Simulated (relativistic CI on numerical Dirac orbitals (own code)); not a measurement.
**Electric-dipole lines of Cn XCVI**

These numbers are calculated, not measured: Dirac-Coulomb-Breit CI, separate exchange-only KLI orbitals for each configuration, QED by a radiative potential, unscaled Slater integrals (own radial code, finite nucleus).

CI space (outside the closed core [Ne]): 3s²3p⁵, 3s²3p⁴3d, 3s3p⁶, 3s3p⁵3d, 3s3p⁴3d², 3p⁶3d, 3s²3p⁴4s, 3s²3p³3d4p, 3s²3p⁴4p, 3s3p⁴3d4s, 3s²3p⁴4d, 3p⁶4s, 3s²3p⁴4f, 3s3p⁵4s, 3p⁶4p, 3s3p⁵4p, 3p⁵3d4p, 3s²3p⁴5s, 3s3p⁵4d, 3s²3p³4s4p, 3s3p⁵4f, 3s²3p⁴5p, 3s²3p⁴5d, 3s²3p⁴5f, 3s²3p⁴5g, 3s3p⁴4s², 3s²3p⁴6s, 3s²3p⁴6p, 3s²3p³3d², 3s²3p²3d³, 3s3p³3d³, 3s²3p²3d²4s, 3s²3p²3d²4p, 3s²3p²3d²4d, 3p⁵3d², 3p⁴3d³, 3p⁴3d²4s, 3p⁴3d²4p, 3p⁴3d²4d, 3s²3p³3d4s, 3s3p³3d²4s, 3s²3p²3d4s², 3s²3p²3d4s4p, 3s²3p²3d4s4d, 3p⁵3d4s, 3p⁴3d4s², 3p⁴3d4s4p, 3p⁴3d4s4d, 3s²3p³4s², 3s3p³3d4s², 3s²3p²4s²4p, 3s²3p²4s²4d, 3s²3p³4p², 3s²3p²3d4p², 3s3p³3d4p², 3s²3p²4s4p², 3s²3p²4p³, 3s²3p²4p²4d. Double excitations out of closed p, d and f shells are left out; levels of such configurations are missing from the list, as are those of other unlisted configurations, and high levels can miss mixing partners. These lack a partner that the ground configuration has and come out too high: 3s²3p⁴4f, 3s3p⁵4p, 3s²3p⁴5s, 3s3p⁵4d, 3s3p⁵4f.

```tsv
λ vac (Å)	Lower	Upper	A (s⁻¹)	log gf	S velocity/length
3.5426	3s²3p³3d² ²F°5/2 [9]	3s²3p²3d³ ²D3/2 [141]	2.12e+14	0.20	0.96
3.5573	3s²3p³3d² ²G°7/2 [8]	3s²3p²3d³ ²F5/2 [138]	3.25e+14	0.57	0.95
3.5610	3s²3p³3d² ⁴G°9/2 [19]	3s²3p²3d³ ⁴D7/2 [249]	1.82e+14	0.44	0.95
3.5663	3s²3p³3d² ⁴F°7/2 [20]	3s²3p²3d³ ⁴D5/2 [251]	2.02e+14	0.36	0.96
3.5695	3s²3p³3d² ²G°9/2 [29]	3s²3p²3d³ ²F7/2 [274]	3.34e+14	0.71	0.93
3.5707	3s²3p³3d² ²H°11/2 [21]	3s²3p²3d³ ²G9/2 [257]	3.22e+14	0.79	0.95
3.5731	3s²3p⁴3d ²F7/2 [4]	3s²3p³3d² ²D°5/2 [90]	3.44e+14	0.60	0.98
3.5737	3s²3p³3d² ²F°7/2 [26]	3s²3p²3d³ ²D5/2 [261]	2.56e+14	0.47	0.96
3.5770	3s²3p⁴3d ²D3/2 [2]	3s²3p³3d² ⁴P°1/2 [87]	3.64e+14	0.15	1.00
3.5775	3s²3p³3d² ⁴G°11/2 [40]	3s²3p²3d³ ⁴F9/2 [400]	2.45e+14	0.67	0.94
3.5809	3s²3p⁴3d ⁴F9/2 [13]	3s²3p³3d² ⁴D°7/2 [161]	2.94e+14	0.65	0.98
3.5827	3s²3p³3d² ⁴G°9/2 [19]	3s²3p²3d³ ²G9/2 [242]	1.36e+14	0.42	0.99
3.5830	3s²3p⁴3d ⁴D5/2 [3]	3s²3p³3d² ⁴D°3/2 [88]	2.53e+14	0.29	0.99
3.5842	3s²3p³3d² ²F°7/2 [26]	3s²3p²3d³ ²F7/2 [256]	2.17e+14	0.52	0.97
3.5847	3s²3p⁴3d ²D3/2 [6]	3s²3p³3d² ²D°3/2 [95]	3.36e+14	0.41	1.01
3.5869	3s²3p⁴3d ²D5/2 [17]	3s²3p³3d² ²P°3/2 [170]	3.21e+14	0.39	0.99
3.5875	3s²3p³3d² ²G°9/2 [29]	3s²3p²3d³ ²G9/2 [266]	2.74e+14	0.72	0.98
3.5896	3s²3p⁴3d ²F7/2 [12]	3s²3p³3d² ²D°5/2 [159]	2.69e+14	0.49	0.98
3.5897	3s²3p³3d² ²H°11/2 [21]	3s²3p²3d³ ²H11/2 [250]	3.61e+14	0.92	0.99
3.5912	3s²3p³3d² ²P°3/2 [11]	3s²3p²3d³ ²D3/2 [141]	2.61e+14	0.30	0.99
3.5925	3s²3p⁵ ²P°3/2 [1]	3s²3p⁴3d ²P1/2 [69]	4.02e+14	0.19	1.01
3.5983	3s²3p⁴3d ²F7/2 [4]	3s²3p³3d² ²F°7/2 [85]	2.75e+14	0.63	1.01
3.6004	3s²3p⁴3d ⁴D5/2 [3]	3s²3p³3d² ²D°5/2 [84]	1.38e+14	0.21	0.99
3.6061	3s²3p⁴3d ⁴F9/2 [13]	3s²3p³3d² ²G°9/2 [156]	1.39e+14	0.43	1.01
3.6063	3s²3p⁴3d ²F7/2 [12]	3s²3p³3d² ²F°7/2 [155]	1.74e+14	0.43	1.01
3.6063	3s²3p⁴3d ²D5/2 [17]	3s²3p³3d² ²F°7/2 [168]	2.05e+14	0.50	1.01
3.6136	3s²3p⁴3d ²D5/2 [15]	3s²3p³3d² ²F°7/2 [163]	1.75e+14	0.44	1.02
3.6142	3s²3p⁴3d ²D5/2 [15]	3s²3p³3d² ²F°5/2 [162]	1.56e+14	0.26	1.01
3.6163	3s²3p³3d² ⁴G°11/2 [40]	3s²3p²3d³ ⁴H13/2 [380]	1.74e+14	0.68	1.03
3.6187	3s²3p⁵ ²P°3/2 [1]	3s²3p⁴3d ²D3/2 [68]	1.60e+14	0.10	1.01
3.6239	3s²3p⁴3d ⁴F9/2 [13]	3s²3p³3d² ²H°11/2 [150]	1.49e+14	0.55	1.02
3.6251	3s²3p³3d² ²G°7/2 [8]	3s²3p²3d³ ²G7/2 [118]	2.80e+14	0.65	1.00
3.6270	3s²3p⁵ ²P°3/2 [1]	3s²3p⁴3d ²D5/2 [67]	1.57e+14	0.27	1.02
3.6279	3s²3p⁴3d ²F7/2 [12]	3s²3p³3d² ²H°9/2 [144]	1.01e+14	0.30	1.02
3.6349	3s²3p³3d² ²F°5/2 [9]	3s²3p²3d³ ⁴F5/2 [115]	1.73e+14	0.31	0.99
3.6578	3s²3p³3d² ⁴F°7/2 [20]	3s3p⁴3d² ⁴D7/2 [218]	1.43e+14	0.36	1.00
3.6637	3s²3p⁴3d ²D3/2 [2]	3s3p⁵3d ²D°3/2 [80]	9.48e+13	-0.12	0.99
3.6816	3s²3p⁴3d ²D3/2 [2]	3s²3p³3d² ⁴G°5/2 [77]	7.55e+13	-0.04	1.01
3.6899	3s²3p⁴3d ⁴D5/2 [3]	3s²3p³3d² ⁴H°7/2 [78]	6.66e+13	0.04	1.02
3.7026	3s²3p³3d² ²F°5/2 [9]	3s3p⁴3d² ²G7/2 [107]	8.93e+13	0.17	1.04
3.7027	3s²3p²3d³ ⁴F3/2 [18]	3s3p³3d³ ²F°5/2 [178]	1.84e+14	0.36	1.03
3.7197	3s²3p²3d³ ²H9/2 [36]	3s3p³3d³ ²H°11/2 [314]	1.73e+14	0.63	1.04
12.220	3s²3p⁴3d ²F7/2 [4]	3s²3p³3d² ²G°9/2 [29]	6.35e+12	0.15	1.05
12.246	3s²3p⁵ ²P°3/2 [1]	3s²3p⁴3d ²D5/2 [17]	7.37e+12	0.00	1.06
12.306	3s²3p⁴3d ⁴D5/2 [3]	3s²3p³3d² ²G°7/2 [27]	5.60e+12	0.01	1.04
```

Terms are leading LS components. Brackets give the number of a level in order of energy, since labels repeat. The list gives strong lines, with weight on those to low levels, among the lowest 400 of 10106 levels, so that lines to higher ones, which can be the strongest, are missing. Levels whose partners in the same complex of configurations lie outside the list can be far off, and so can their lines. Rates are taken at the computed energies, electric ones in the length gauge. A velocity-to-length ratio far from 1 marks an uncertain rate.

At this charge energies of transitions that change n are usually good to better than 1 %, and those within a shell (Δn = 0) to a few per cent.

LS names give the leading component of a level, which can be under half, so a name can repeat, a term be missing and a line seem to break the LS rules.

Cost: the calculation behind this took 24 s of wall time on one thread of Arm Neoverse N1. The host was shared with other jobs.
